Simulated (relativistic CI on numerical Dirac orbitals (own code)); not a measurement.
Forbidden transitions in Rf LXI

Method of calculation: Dirac-Coulomb-Breit CI, orbitals from a KLI potential per configuration, model QED, unscaled Slater integrals (own radial code, finite nucleus).

CI space (outside the closed core [Ar] 3d10): 4s²4p⁶4d⁸, 4s²4p⁶4d⁷4f, 4s²4p⁵4d⁹, 4s²4p⁵4d⁸4f, 4s4p⁶4d⁹, 4s4p⁶4d⁸4f, 4s²4p⁶4d⁷5s, 4s²4p⁶4d⁶4f5s, 4s²4p⁶4d⁷5p, 4s²4p⁵4d⁸5s, 4s²4p⁶4d⁷5f, 4s²4p⁶4d⁶5s5p, 4p⁶4d⁹4f, 4s²4p⁶4d⁷6p, 4s4p⁶4d⁸5p, 4p⁶4d⁹5p, 4p⁶4d¹⁰, 4p⁵4d¹⁰4f, 4p⁶4d⁹5s, 4p⁵4d¹⁰5s, 4p⁵4d⁹4f5s. Double excitations out of closed p, d and f shells are left out; levels of such configurations are missing from the list, as are those of other unlisted configurations, and high levels can miss mixing partners.

| λ vac (Å) | Lower | Upper | Type | A (s⁻¹) | E lower (eV) | E upper (eV) |
| --- | --- | --- | --- | --- | --- | --- |
| 105.23 | 4s²4p⁶4d⁷4f ³H°6 [15] | 4s²4p⁶4d⁷4f ³K°7 [74] | M1 | 9.47e+05 | 342.242 | 460.062 |
| 107.80 | 4s²4p⁶4d⁸ ³P1 [6] | 4s²4p⁶4d⁸ ³P0 [9] | M1 | 2.31e+07 | 112.342 | 227.351 |
| 108.21 | 4s²4p⁶4d⁷4f ⁵G°5 [11] | 4s²4p⁶4d⁷4f ¹I°6 [69] | M1 | 7.87e+05 | 338.729 | 453.303 |
| 110.25 | 4s²4p⁶4d⁸ ³F4 [1] | 4s²4p⁶4d⁸ ¹G4 [7] | M1 | 3.44e+06 | 0.000 | 112.455 |
| 111.00 | 4s²4p⁶4d⁷4f ³I°7 [29] | 4s²4p⁶4d⁷4f ³H°6 [108] | M1 | 2.21e+06 | 374.171 | 485.872 |
| 112.23 | 4s²4p⁶4d⁷4f ³I°7 [16] | 4s²4p⁶4d⁷4f ¹I°6 [69] | M1 | 1.19e+06 | 342.830 | 453.303 |
| 112.52 | 4s²4p⁶4d⁷4f ³H°6 [26] | 4s²4p⁶4d⁷4f ³H°6 [97] | M1 | 2.46e+06 | 369.897 | 480.081 |
| 113.77 | 4s²4p⁶4d⁷4f ⁵I°8 [27] | 4s²4p⁶4d⁷4f ³I°7 [98] | M1 | 2.24e+06 | 371.305 | 480.287 |
| 114.89 | 4s²4p⁶4d⁸ ³F3 [4] | 4s²4p⁶4d⁸ ³F2 [8] | M1 | 1.49e+07 | 102.908 | 210.825 |
| 115.16 | 4s²4p⁶4d⁷4f ³I°7 [29] | 4s²4p⁶4d⁷4f ³I°6 [101] | M1 | 6.28e+06 | 374.171 | 481.831 |
| 116.59 | 4s²4p⁶4d⁸ ¹D2 [2] | 4s²4p⁶4d⁸ ³P1 [6] | M1 | 6.08e+06 | 5.997 | 112.342 |
| 116.84 | 4s²4p⁶4d⁷4f ³I°7 [29] | 4s²4p⁶4d⁷4f ³I°7 [98] | M1 | 4.22e+06 | 374.171 | 480.287 |
| 118.04 | 4s²4p⁶4d⁷4f ⁵I°8 [27] | 4s²4p⁶4d⁷4f ⁵I°8 [92] | M1 | 6.84e+06 | 371.305 | 476.339 |
| 118.36 | 4s²4p⁶4d⁷4f ³G°4 [18] | 4s²4p⁶4d⁷4f ³H°4 [66] | M1 | 2.57e+06 | 346.586 | 451.336 |
| 118.46 | 4s²4p⁶4d⁷4f ³H°6 [15] | 4s²4p⁶4d⁷4f ³K°6 [60] | M1 | 4.09e+06 | 342.242 | 446.908 |
| 119.13 | 4s²4p⁶4d⁷4f ³I°7 [16] | 4s²4p⁶4d⁷4f ³K°6 [60] | M1 | 2.01e+06 | 342.830 | 446.908 |
| 119.91 | 4s²4p⁶4d⁷4f ⁵I°8 [27] | 4s²4p⁶4d⁷4f ⁵I°7 [88] | M1 | 9.71e+06 | 371.305 | 474.705 |
| 119.95 | 4s²4p⁶4d⁸ ¹D2 [2] | 4s²4p⁶4d⁸ ³P2 [5] | M1 | 7.50e+06 | 5.997 | 109.361 |
| 120.07 | 4s²4p⁶4d⁷4f ³I°7 [16] | 4s²4p⁶4d⁷4f ³L°7 [58] | M1 | 6.26e+06 | 342.830 | 446.093 |
| 120.48 | 4s²4p⁶4d⁸ ³F4 [1] | 4s²4p⁶4d⁸ ³F3 [4] | M1 | 1.22e+07 | 0.000 | 102.908 |
| 121.80 | 4s²4p⁶4d⁷4f ³H°6 [15] | 4s²4p⁶4d⁷4f ⁵I°6 [53] | M1 | 2.47e+06 | 342.242 | 444.035 |
| 122.20 | 4s²4p⁶4d⁸ ³P2 [5] | 4s²4p⁶4d⁸ ³F2 [8] | M1 | 4.46e+06 | 109.361 | 210.825 |
| 122.51 | 4s²4p⁶4d⁷4f ³I°7 [16] | 4s²4p⁶4d⁷4f ⁵I°6 [53] | M1 | 9.30e+06 | 342.830 | 444.035 |
| 123.33 | 4s²4p⁶4d⁷4f ³I°7 [29] | 4s²4p⁶4d⁷4f ⁵I°7 [88] | M1 | 2.43e+06 | 374.171 | 474.705 |
| 124.99 | 4s²4p⁶4d⁷4f ³H°6 [26] | 4s²4p⁶4d⁷4f ⁵G°6 [83] | M1 | 3.58e+06 | 369.897 | 469.093 |
| 127.94 | 4s²4p⁶4d⁸ ¹D2 [2] | 4s²4p⁶4d⁸ ³F3 [4] | M1 | 9.66e+05 | 5.997 | 102.908 |
| 130.62 | 4s²4p⁶4d⁷4f ³I°7 [29] | 4s²4p⁶4d⁷4f ⁵G°6 [83] | M1 | 3.62e+06 | 374.171 | 469.093 |
| 131.25 | 4s²4p⁶4d⁷4f ³H°6 [35] | 4s²4p⁶4d⁷4f ³I°6 [101] | M1 | 3.06e+06 | 387.369 | 481.831 |
| 135.29 | 4s²4p⁶4d⁸ ¹S0 [3] | 4s²4p⁶4d⁸ ³P1 [6] | M1 | 3.25e+06 | 20.698 | 112.342 |
| 173.48 | 4s²4p⁶4d⁷4f ³G°5 [40] | 4s²4p⁶4d⁷4f ⁵G°6 [83] | M1 | 2.57e+06 | 397.623 | 469.093 |

Terms are leading LS components. Brackets give the number of a level in order of energy, since labels repeat. The list gives strong lines, with weight on those to low levels, among the lowest 400 of 2840 levels, so that lines to higher ones, which can be the strongest, are missing. Levels whose partners in the same complex of configurations lie outside the list can be far off, and so can their lines. Rates are taken at the computed energies, electric ones in the length gauge.

At this charge energies of transitions that change n are usually good to better than 1 %, and those within a shell (Δn = 0) to a few per cent.

LS names give the leading component of a level, which can be under half, so a name can repeat, a term be missing and a line seem to break the LS rules.

The run behind this took 2.3 s of wall time on one thread of Intel Xeon 6975P-C (Granite Rapids). The host was shared, so the time is rough.
